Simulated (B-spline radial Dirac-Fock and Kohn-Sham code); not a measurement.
Model: multi-electron Dirac-Fock with separately optimised hole states, Breit and Lamb-shift corrections added in first order. Program: a radial finite-basis atomic code. The model has no electron correlation.

Question: Identify the element and charge state from the binding energies below (tabulated ground configuration; the least bound level is included).

```
level  binding energy (eV)
    K              52060.8
   L1              10151.8
   L2               9712.8
   L3               9019.7
   M1               3500.6
   M2               3314.8
 M4,5               2846.0
```

Answer: Gd³⁸⁺: Z = 64 with 26 electrons, [Ar] 3d8. The hydrogen-like estimate √(E/Ry) = 61.9 for the K level lies 2.1 below Z (screening lowers it, relativity raises it); the outermost level, at 2846.0 eV, fixes the charge.

Question: Identify the element and charge state from the binding energies below (tabulated ground configuration; the least bound level is included).

```csv
level,binding energy (eV)
2p1/2,66.71
2p3/2,66.44
3s,14.74
```

Answer: Mg⁺: Z = 12 with 11 electrons, [Ne] 3s1.

Question: Identify the element and charge state from the binding energies below (tabulated ground configuration; the least bound level is included).

| level | binding energy (eV) |
| --- | --- |
| 2p1/2 | 36140.3 |
| 2p3/2 | 26964.0 |
| 3s | 10996.8 |
| 4p1/2 | 3844.1 |
| 4d3/2 | 2832.0 |
| 5p1/2 | 1813.0 |
| 5d | 1417.5 |

Answer: Mt⁴⁰⁺: Z = 109 with 69 electrons, [Xe] 4f14 5d1.

Values without a named source are computed, but for edge energies of neutral atoms, which are taken from tables.
